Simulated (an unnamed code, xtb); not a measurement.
# Two structures of CH4Ga−

Structure X: a singlet given by its coordinates. Structure Y: a singlet given by its coordinates. Both are isolated ions in the gas phase, relaxed with PBE0-D3(BJ)/def2-SVPD.

X (Å):

```xyz
6

C     0.3433    0.6855   -0.8829
Ga    1.2560   -0.9008   -0.6737
H     0.8399    1.6639   -0.9472
H    -0.7516    0.7471   -0.9558
H     0.5472   -2.3401   -0.5779
H     2.8559   -1.0101   -0.5653
```

Close contacts (Å): C1–Ga2 1.84, C1–H3 1.10, C1–H4 1.10, Ga2–H5 1.61, Ga2–H6 1.61.

Y (Å):

```xyz
6

C    -0.3644    0.3836   -0.6815
Ga   -0.8427   -1.6644   -0.7102
H     0.3011   -2.0585    0.5045
H     0.7094    0.5275   -0.9126
H    -0.9519    0.9890   -1.3932
H    -0.5221    0.7978    0.3337
```

Close contacts (Å): C1–Ga2 2.10, C1–H4 1.11, C1–H5 1.10, C1–H6 1.11, Ga2–H3 1.71.

Energies in hartree; the thermal terms are from PBE0-D3(BJ)/def2-SVPD harmonic frequencies (ideal gas, rigid rotor, one conformer each, 298.15 K, 1 atm) and include the zero-point energy:

```
                                  X            Y
E, CCSD(T)/def2-TZVPPD  −1963.873946  −1963.882703
     zero-point energy      0.034996      0.038034
          H(298 K) − E      0.040023      0.043362
          G(298 K) − E      0.010304      0.011916
```

Work out ΔE, ΔE₀, ΔH and ΔG for X → Y in kJ/mol (1 Eh = 2625.50 kJ/mol) and the equilibrium ratio [Y]/[X].

1. ΔE = −1963.882703 − (−1963.873946) = −0.008757 Eh = −22.99 kJ/mol.
2. ΔE₀ = ΔE + ΔZPE = −0.008757 + (+0.003038) Eh = −15.02 kJ/mol.
3. ΔH = ΔE + (+0.003339) Eh = −14.22 kJ/mol.
4. ΔG = ΔE + (+0.001612) Eh = −18.76 kJ/mol, so ΔS = (ΔH − ΔG)/T = +15.2 J/(mol K).
5. kT = 0.9442 mEh, so K = [Y]/[X] = exp(−ΔG/kT) = exp(+7.57) ≈ 1.9 × 10^3.

Structure Y is favoured at this temperature. An error of 4 kJ/mol in ΔG would change K by a factor of 5. Mirror images and further conformers aren't counted.

Other levels gave ΔE = −35.8 (PBE0-D3(BJ)/def2-SVPD); −58.2 (HF/def2-TZVPPD); −12.0 (MP2/def2-TZVPPD) kJ/mol. The correlated steps freeze 10 core orbitals; the filled d shell of Ga is correlated, in a basis made for valence electrons. Programs: unnamed code.

Hardware: 10 runs behind this (inputs of 6 atoms), on 2 threads of Arm Neoverse V1. The unnamed code was a development build.
